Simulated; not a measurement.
A set of 12 reactions (ligand exchange), with CCSD(T)/CBS values in kJ/mol:

| reaction | ΔE |
| --- | --- |
| `N[SiH](F)CO` + PH₃ → `N[SiH](F)P` + CH₃OH | -30.2 |
| `O=C=[N][Zr]([F])([F])[F]` + H–F → `[F][Zr]([F])([F])[F]` + `N=C=O` | -40.3 |
| `N[SiH2]CCl` + PH₃ → `P[SiH2]CCl` + NH₃ | 27.9 |
| `[SiH3]BO[SiH3]` + `FBN[SiH3]` → `FBN([SiH3])[SiH3]` + `BO[SiH3]` | -69.5 |
| `[SiH3][O][Mg][O][SiH3]` + `NC(N)(F)F` → `NC(F)(F)N[SiH3]` + `[OH][Mg][O][SiH3]` | 79.8 |
| `B[CH]([SiH3])[GeH3]` + `C=C(F)S` → `C=C(F)S[SiH3]` + `B[CH2][GeH3]` | -46.9 |
| `C[Si](N)(O)F` + `BN` → `BN[Si](C)(O)F` + NH₃ | 7.0 |
| `B/N=C(/F)S` + `N[SiH2]CO` → `BN[SiH2]CO` + `N=C(F)S` | -23.4 |
| `[SiH3]C=[Se]` + `OC(O)=[Se]` → `OC(=[Se])O[SiH3]` + `C=[Se]` | -83.0 |
| `[SiH3]N[SiH2]S` + `OCS` → `OCS[SiH2]S` + `N[SiH3]` | -6.7 |
| `Cl[SiH2][NH][GeH2][Cl]` + `NCF` → `FCN[SiH2]Cl` + `[NH2][GeH2][Cl]` | 16.6 |
| `[SiH3][AsH2]` + CH₃SH → `CS[AsH2]` + SiH₄ | 13.0 |

Computed with an electronic-structure code on PBE0-D4/def2-TZVP structures; ΔE is electronic, products minus reactants. CBS: MP2 limit from def2 TZ/QZ plus the TZ coupled-cluster correction, frozen cores. This one scheme is used for every species. DFT in def2-TZVPP. B3LYP here is the variant with VWN-RPA as its local correlation; programs differ in this. Elements past krypton have def2 core potentials. For As, Ge, Mg, Se, Zr outer-core shells are correlated without core-valence functions, which leaves a few kJ/mol of doubt a bond. Scalar relativity is left out up to krypton. One conformer a species, not always the lowest.

Task: Give the mean, mean absolute and largest difference (level minus CCSD(T)/CBS, kJ/mol) for: r2SCAN-D4, PBE0-D4, ωB97X-V, ωB97M-V, PBE, PBE0, B3LYP, HF/def2-TZVPP, CCSD(T)/def2-TZVPP, HF/def2-QZVPP, SCS-MP2/def2-QZVPP, HF/CBS(def2), MP2/CBS(def2), CCSD/CBS(def2). (Estimate.)

Result: the program gave:
```
             level  mean  mean absolute  largest
         r2SCAN-D4  -0.9            5.6    -13.8
           PBE0-D4  -0.2            6.7     13.4
           ωB97X-V  -0.5            3.8    -13.8
           ωB97M-V  -0.4            3.6    -11.2
               PBE  -0.1           10.7     24.4
              PBE0   0.8            7.4     17.0
             B3LYP   1.6            6.7    -14.1
     HF/def2-TZVPP   3.0            8.1     21.9
CCSD(T)/def2-TZVPP   0.8            1.4      3.3
     HF/def2-QZVPP   2.9            8.7     22.7
SCS-MP2/def2-QZVPP  -0.3            2.8     -8.8
      HF/CBS(def2)   2.9            8.8     22.8
     MP2/CBS(def2)  -1.3            2.6     -9.7
    CCSD/CBS(def2)   1.0            1.4      4.9
```

The largest T1 diagnostic in the set is 0.018, for `O=C=[N][Zr]([F])([F])[F]` (customary mark 0.02).

CCSD(T)/CBS is a level of theory with its own doubt, and the functionals carry their triple-zeta basis error, so these figures describe this set and don't rank the functionals.

Wall times of runs on species here (2 to 13 atoms): PBE0-D4/def2-TZVPP single point (46 runs), 0.15 to 9.6 s each on 2 to 4 threads, plus one NVIDIA H100 GPU for 2 of the runs; B97M-V/def2-TZVPP single point (37 runs), 0.45 to 20 s each on 2 to 4 threads; wB97M-V/def2-TZVPP single point (46 runs), 0.55 to 26 s each on 2 to 4 threads, plus one NVIDIA H100 GPU for 2 of the runs; MP2/def2-QZVPP single point (36 runs), 3.4 to 61 s each on 2 to 4 threads, plus one NVIDIA H100 GPU for 2 of the runs; PBE0-D4/def2-TZVP relaxation (46 runs), 0.76 s to 2 min each on 2 to 4 threads, plus one NVIDIA H100 GPU for 2 of the runs; CCSD(T)/def2-TZVPP single point (46 runs), 0.25 s to 12 min each on 2 to 4 threads, plus one NVIDIA H100 GPU for 2 of the runs. They ran on various AMD EPYC, Arm Neoverse and Intel Xeon processors (where recorded). Some hosts and some GPUs were shared, and the program was a development build.
